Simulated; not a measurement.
AlH6N (SMILES N.[AlH3]) moved off its minimum; all values from the program, cores frozen in correlated methods.
(charge 0, multiplicity 1)
```xyz
8

Al    -0.6112    -0.1104     0.4464
H      0.0451    -0.8107     1.7359
H     -1.1125     1.3935     0.6614
H     -1.5380    -1.0347    -0.4870
N      0.9886     0.1358    -0.7583
H      0.7638     0.6236    -1.6084
H      1.4124    -0.7428    -1.0102
H      1.6930     0.7298    -0.2928
```

```
level                largest force (eV/Å)  on atom  rms difference from CCSD(T)/cc-pV(T+d)Z (eV/Å)  dipole (D)
-------------------  --------------------  -------  ----------------------------------------------  ----------
HF/def2-TZVPP                        1.58       N5                                           0.280        6.05
PBE/def2-TZVPP                       1.13       N5                                           0.129        5.81
r2SCAN/def2-TZVPP                    1.16       N5                                           0.020        5.93
B3LYP/def2-TZVPP                     1.19       N5                                           0.034        5.87
wB97M-V/def2-TZVPP                   1.21       N5                                           0.053        5.90
MP2/cc-pV(T+d)Z                      1.20       N5                                           0.040        5.93
CCSD(T)/cc-pV(T+d)Z                  1.17       N5                                           0.000        5.90
```

The differences count from one level among others, with limits of its own. Forces at CCSD(T)/cc-pV(T+d)Z (eV/Å):

| atom | Fx | Fy | Fz |
|---|---|---|---|
| Al1 | -0.565 | -0.190 | 0.340 |
| H2 | 0.076 | 0.024 | -0.138 |
| H3 | 0.102 | 0.055 | -0.081 |
| H4 | 0.103 | 0.030 | 0.002 |
| N5 | 0.585 | 0.806 | 0.605 |
| H6 | -0.240 | 0.101 | -0.460 |
| H7 | 0.251 | -0.241 | -0.041 |
| H8 | -0.311 | -0.585 | -0.227 |
